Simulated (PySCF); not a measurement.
[Lu(MeCN)]3+ at several levels of theory

Computed with PySCF 2.14.0 (density fitting, no spin-orbit coupling) at the geometry relaxed with PBE:

```xyz
7
[Lu(MeCN)]3+ (singlet in the valence; each metal's 4f electrons, 14 of them, lie in its core potential, out of spins and levels)
Lu    0.0000    0.0000   -0.4046
N     0.0000    0.0000    1.6638
C     0.0000    0.0000    2.8700
C    -0.0001    0.0000    4.2649
H    -1.0579    0.0000    4.6639
H     0.5288   -0.9161    4.6640
H     0.5288    0.9161    4.6640
```

```
level                                                              basis    state  HOMO (eV)  gap (eV)  charge on Lu1 (e)  population of f-type functions on Lu1 (polarisation alone where 4f lies in the core)  dipole about the centre of mass (D)  largest force component (eV/Å)
  PBE      Lu lcecp-1-SVP with ECP60, N def2-SVP, C def2-SVP, H def2-SVP  singlet     -23.24      3.48               2.20                                                                                  0.02                                 8.17                            0.00
  PBE  Lu lcecp-1-TZVP with ECP60, N def2-TZVP, C def2-TZVP, H def2-TZVP  singlet     -23.20      3.49               2.37                                                                                  0.02                                 8.19                            0.59
```

In the lcecp rows the 4f levels are missing from HOMO and gap, and the state counts the valence alone.

Charges are Mulliken's, which hang on the basis. The relaxation used the grid (50, 194), these runs (75, 302) or, all-electron (x2c bases, spin-free X2C Hamiltonian), (99, 590).

Problem. Order these levels, in the first row's basis, by the HOMO–LUMO gap they give here, smallest first.
A. TPSSh
B. BLYP
C. HF
D. wB97X

Solution. B (3.17 eV), A (4.54 eV), D (10.13 eV), C (11.28 eV).

Problem. And their other results?

Solution. 
```tsv
level	state	HOMO (eV)	gap (eV)	charge on Lu1 (e)	population of f-type functions on Lu1 (polarisation alone where 4f lies in the core)	dipole about the centre of mass (D)	largest force component (eV/Å)
HF	singlet	-27.31	11.28	2.47	0.03	5.51	5.64
wB97X	singlet	-26.57	10.13	2.33	0.03	6.44	2.29
BLYP	singlet	-23.09	3.17	2.18	0.02	8.15	0.31
TPSSh	singlet	-23.73	4.54	2.28	0.02	7.44	1.16
```

In the first row's basis the gap widens with exact exchange: 3.2 to 3.5 eV for BLYP, PBE (none); 4.5 eV for TPSSh (a fixed share); 10.1 to 11.3 eV for wB97X, Hartree–Fock (rising or full at long range).

An lcecp potential fixes the number of 4f electrons, so in runs with it no electron can move into or out of that shell.

Cost: 6 timed runs behind this (inputs of 7 atoms) needed 2.4 to 22 s of wall time each (median 8.2 s), on 2 threads of Intel Xeon Platinum 8259CL (Skylake/Cascade Lake). The hosts were shared, so the times are rough.
